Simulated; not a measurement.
Reactions of `C=CSCC`.

Computed with an electronic-structure code on PBE0-D4/def2-TZVP structures; ΔE is electronic, products minus reactants. CBS: MP2 limit from def2 TZ/QZ plus the TZ coupled-cluster correction, frozen cores. This one scheme is used for every species. Functionals use def2-TZVPP. Elements past krypton have def2 core potentials. For Ge, In outer-core shells are correlated without core-valence functions, which leaves a few kJ/mol of doubt a bond. Scalar relativity is left out up to krypton. Each species was taken in one conformer, which may not be the lowest.

```csv
reaction,CCSD/CBS(def2) (eV),ωB97X-V (eV),CCSD(T)/CBS(def2) (eV)
`C=CSCC` + `[OH][GeH]([F])[F]` → `CC[O][GeH]([F])[F]` + `C=CS`,0.54,0.51,0.57
`C=CSCC` + `[NH2][AlH2]` → `CC[NH][AlH2]` + `C=CS`,0.40,0.38,0.43
`C=CSCC` + `[OH][Al]([OH])[SiH3]` → `C[O][Al]([OH])[SiH3]` + `C=CSC`,0.69,0.63,0.72
`C=CSCC` + `[Cl][InH2]` → `C=[CH][InH][Cl]` + `CCS`,-0.25,-0.15,-0.23
`C=CSCC` + `OCc1ccccc1` → `C=COCc1ccccc1` + `CCS`,0.28,0.24,0.31
`C=CSCC` + `[SH][Al]([Cl])[Cl]` → `C[S][Al]([Cl])[Cl]` + `C=CSC`,0.27,0.26,0.28
```

Largest T1 diagnostic: 0.014, for `[Cl][InH2]`.

Wall times of runs on species here: PBE0-D4/def2-TZVP vibrational analysis (13 runs), 5.5 s to 9 min each. They ran on 2 to 4 threads of various AMD EPYC, Arm Neoverse and Intel Xeon processors (where recorded), plus one NVIDIA H100 GPU for 2 of the runs. Some shared hosts and GPUs; development build.
